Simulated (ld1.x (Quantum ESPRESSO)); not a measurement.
# Which change was made? (Fr, TM)

francium (Fr), norm-conserving Troullier–Martins (Kleinman–Bylander form), made with ld1.x (Quantum ESPRESSO) 7.5 (LDA (PZ), fully relativistic). Core [Rn], reference 6d0 7s1 7p0. Waves: 7p (bound, empty): rc 3.90 bohr; 6d (bound, empty): rc 4.20 bohr; 7s (bound): rc 3.45 bohr. Local part: the s channel. Core correction: Bessel-smoothed model core inside 2.35 bohr.

Open shells are filled in proportion to 2j + 1 (rel_dist='average').

Cutoffs, loose and tight: the cutoffs (Ry, on a coarse ladder) from which the occupation-weighted sum of valence levels, in a spherical-Bessel basis at the reference potential, stays within 10 and 1 mRy of its value at 400 Ry. They do not see the model core or the augmentation charge, which bear on the density cutoff. Test errors are all-electron minus pseudo excitation energies from the reference, over the configurations 6d0 7s0.5 7p0; 6d0 7s0 7p1; 6d1 7s0 7p0; 6d0.5 7s0.5 7p0; variants that change the core or the reference have their own tests. The largest error is taken over the tests solved by every variant that gives reliable tests at all, those not shown here included: 6d0 7s0.5 7p0; 6d0.5 7s0.5 7p0; 6d1 7s0 7p0.

The base gives: outcome: generated; cutoff, loose: 6 Ry; cutoff, tight: 8 Ry; bound ghosts: p1/2, p3/2; largest test error (meV): -5.6.

Question: After one change the result is: outcome: generated; cutoff, loose: 15 Ry; cutoff, tight: 25 Ry; bound ghosts: none; largest test error (meV): +182. Which change was it?
A. type ultrasoft; waves now 7s (bound): rcut 3.00, rcutus 3.45 bohr; 7s channel at 1.5 Ry: rcut 3.00, rcutus 3.45 bohr; 7p (bound): rcut 3.40, rcutus 3.90 bohr; 7p channel at 3.75 Ry: rcut 3.40, rcutus 3.90 bohr; 6d (bound): rcut 3.65, rcutus 4.20 bohr; 6d channel at 3.35 Ry: rcut 3.65, rcutus 4.20 bohr; local potential all-electron potential smoothed inside 2.60 bohr (lloc = -1); augmentation PSQ, inside the norm-conserving radii
B. wave 7p (bound): rc 3.90 bohr becomes 7p (bound): rc 4.42 bohr
C. core [Xe] 4f14 5d10 6s2, valence charge 7; reference 6p6 6d0 7s1 7p0; waves now 7s (bound): rc 3.35 bohr; 6p (bound): rc 2.85 bohr; 6d (bound): rc 4.20 bohr; local potential all-electron potential smoothed inside 4.00 bohr (lloc = -2); core correction none

Answer: C. The others give: wave 7p (bound): rc 3.90 bohr becomes 7p (bound): rc 4.42 bohr → outcome: generated; cutoff, loose: 6 Ry; cutoff, tight: 8 Ry; bound ghosts: p3/2; largest test error (meV): -5.6 | type ultrasoft; waves now 7s (bound): rcut 3.00, rcutus 3.45 bohr; 7s channel at 1.5 Ry: rcut 3.00, rcutus 3.45 bohr; 7p (bound): rcut 3.40, rcutus 3.90 bohr; 7p channel at 3.75 Ry: rcut 3.40, rcutus 3.90 bohr; 6d (bound): rcut 3.65, rcutus 4.20 bohr; 6d channel at 3.35 Ry: rcut 3.65, rcutus 4.20 bohr; local potential all-electron potential smoothed inside 2.60 bohr (lloc = -1); augmentation PSQ, inside the norm-conserving radii → outcome: failed: chargeps: negative rho.

Cost: 4 timed runs behind this (1 unconverged or failed) lasted 0.65 to 2.6 s of wall time each, on one thread (processor not recorded).
